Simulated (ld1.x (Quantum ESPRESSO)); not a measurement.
**chlorine (Cl) RRKJ: all-electron and pseudo phase curves**

chlorine (Cl), norm-conserving RRKJ (Kleinman–Bylander form), made with ld1.x (Quantum ESPRESSO) 7.5 (BLYP, non-relativistic). Core [He], reference 2s2 2p6 3s2 3p4 (charge +1). Waves: 2p (bound): rc 0.50 bohr; 2s (bound): rc 0.45 bohr. Local part: the s channel. Core correction: none.

Occupied shells without a wave of their own: 3p, 3s. They enter only through the test configuration that unscreens the potential.

The phase is arctan(r·u′/u) with u = r·R(r), unwrapped; energies in Ry, scanned from -21 to 5 Ry. A pole is an energy at which the radial function vanishes at the test radius. The pseudo phase is shifted by a multiple of π to meet the all-electron one at the reference energy, and phase errors are pseudo minus all-electron; the curves can meet again beyond the range given. Levels narrower than the energy grid can be missing from the lists of poles.

Problem. For each channel, where are the poles, and over which energies does the pseudopotential scatter like the atom?

Solution.

| channel | radius (bohr) | reference energy (Ry) | poles, all-electron | poles, pseudo | unbroken range about the reference energy with phases within 0.05 rad | phase error 1 Ry above the reference energy (rad) |
| --- | --- | --- | --- | --- | --- | --- |
| s | 0.55 | -19.38 | -0.63 | -0.98 | the whole range | -0.000 |
| p | 0.55 | -15.03 | -2.91 | -2.79 | the whole range | +0.000 |

A Bessel basis up to 400 Ry misses an occupied level by 0.04 Ry, so cutoffs and ghosts were not judged.

Phases in the s channel:

```
E (Ry)  all-electron  pseudo
-21.00        -0.688  -0.688
-19.80        -0.840  -0.840
-18.60        -0.964  -0.964
-17.40        -1.066  -1.066
-16.20        -1.149  -1.149
-15.00        -1.217  -1.217
-13.80        -1.274  -1.274
-12.60        -1.321  -1.323
-11.40        -1.362  -1.364
-10.20        -1.397  -1.399
 -9.00        -1.428  -1.430
 -7.80        -1.456  -1.458
 -6.60        -1.480  -1.482
 -5.40        -1.502  -1.504
 -4.20        -1.521  -1.525
 -3.00        -1.539  -1.543
 -1.80        -1.556  -1.560
 -0.60        -1.571  -1.576
  0.60        -1.585  -1.590
  1.80        -1.599  -1.604
  3.00        -1.612  -1.617
  4.20        -1.624  -1.630
```

Time and hardware: the run behind this needed 3.4 s of wall time on one thread (processor not recorded).
